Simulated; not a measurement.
All-electron atom: Lr72+ in [Ar] 3d10 4s2 4p1. All-electron calculation, Dirac Kohn-Sham, relativistic LDA (MacDonald-Vosko exchange, VWN5 correlation), spin-unpolarised, spherical densities, finite nucleus; open shells fill j = l - 1/2 first; Fermi nuclear charge, rms radius 5.95 fm (estimated from 0.836 A^(1/3) + 0.57 fm). Program: a radial shooting solver on a logarithmic mesh with Libxc functionals.

Normalised radial functions P(r) = r R(r) (large component), r in bohr:

r,3p3/2,3d5/2,4p1/2
0.0008839,0.0144,0.0001,0.1056
0.0009887,0.0176,0.0001,0.1158
0.001115,0.0218,0.0001,0.1278
0.001257,0.0271,0.0002,0.1413
0.001417,0.0335,0.0003,0.1562
0.001585,0.0409,0.0004,0.1718
0.001787,0.0505,0.0005,0.1903
0.002015,0.0624,0.0007,0.2112
0.002272,0.0769,0.0010,0.2345
0.002541,0.0933,0.0014,0.2588
0.002865,0.1146,0.0020,0.2880
0.00323,0.1404,0.0027,0.3206
0.003642,0.1716,0.0038,0.3572
0.004074,0.2065,0.0052,0.3951
0.004593,0.2509,0.0073,0.4401
0.005179,0.3038,0.0101,0.4898
0.005839,0.3664,0.0141,0.5444
0.006531,0.4346,0.0190,0.5998
0.007364,0.5192,0.0263,0.6634
0.008303,0.6166,0.0361,0.7309
0.009362,0.7273,0.0494,0.8011
0.01047,0.8426,0.0660,0.8673
0.01181,0.9780,0.0895,0.9365
0.01331,1.1236,0.1208,1.0006
0.01501,1.2758,0.1620,1.0546
0.01679,1.4187,0.2118,1.0910
0.01893,1.5651,0.2802,1.1080
0.02134,1.6942,0.3676,1.0945
0.02406,1.7925,0.4777,1.0418
0.02691,1.8424,0.6042,0.9496
0.03035,1.8341,0.7684,0.7976
0.03421,1.7439,0.9644,0.5859
0.03858,1.5550,1.1929,0.3143
0.04315,1.2785,1.4334,0.0124
0.04865,0.8702,1.7148,-0.3483
0.05485,0.3520,2.0102,-0.7226
0.06185,-0.2555,2.3040,-1.0737
0.06917,-0.8710,2.5581,-1.3402
0.07799,-1.5337,2.7855,-1.5124
0.08794,-2.1389,2.9406,-1.5205
0.09915,-2.6217,2.9990,-1.3290
0.1109,-2.9118,2.9507,-0.9599
0.125,-3.0158,2.7827,-0.3812
0.141,-2.8987,2.5024,0.3284
0.159,-2.5874,2.1337,1.0742
0.1778,-2.1721,1.7425,1.7013
0.2005,-1.6651,1.3148,2.1936
0.226,-1.1696,0.9204,2.4221
0.2548,-0.7465,0.5920,2.3628
0.285,-0.4462,0.3598,2.0838
0.3214,-0.2295,0.1903,1.6335
0.3624,-0.1036,0.0892,1.1395
0.4086,-0.0404,0.0364,0.7018
0.457,-0.0145,0.0138,0.3953
0.5152,-0.0040,0.0041,0.1852
0.5809,-0.0009,0.0010,0.0737
0.655,-0.0002,0.0002,0.0245
0.7326,0.0000,0.0000,0.0073
0.826,0.0000,0.0000,0.0016

3p3/2: eigenvalue -10349.4 eV, 1 radial node at r = 0.0589 bohr, <r> = 0.133 bohr, 90 % of the charge inside 0.198 bohr. 3d5/2: eigenvalue -9446.8 eV, 0 radial nodes, <r> = 0.119 bohr, 90 % of the charge inside 0.182 bohr. 4p1/2: eigenvalue -5982.8 eV, 2 radial nodes at r = 0.0433, 0.134 bohr, <r> = 0.235 bohr, 90 % of the charge inside 0.338 bohr.

Cost: the calculation behind this needed 0.07 s of wall time on one thread (processor not recorded).
